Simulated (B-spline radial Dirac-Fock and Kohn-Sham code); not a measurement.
Level of theory: multi-electron Dirac-Fock with separately optimised hole states, Breit and Lamb-shift corrections added in first order; a radial B-spline solver. Free atoms and ions in their tabulated ground configurations, energies from the vacuum level.

Q: Order these levels by binding energy, lowest first.
A. Tm⁺ 2p3/2
B. Pb³⁺ 2s
C. Po²⁺ 2s
D. Au²⁺ 2p1/2
E. Er⁶⁺ 2p1/2
F. Mt⁷⁺ 3p3/2

A: F (6975.2 eV), A (8655.0 eV), E (9363.4 eV), D (13764.8 eV), B (15905.1 eV), C (16961.8 eV).

Values without a named source are computed, but for edge energies of neutral atoms, which are taken from tables.
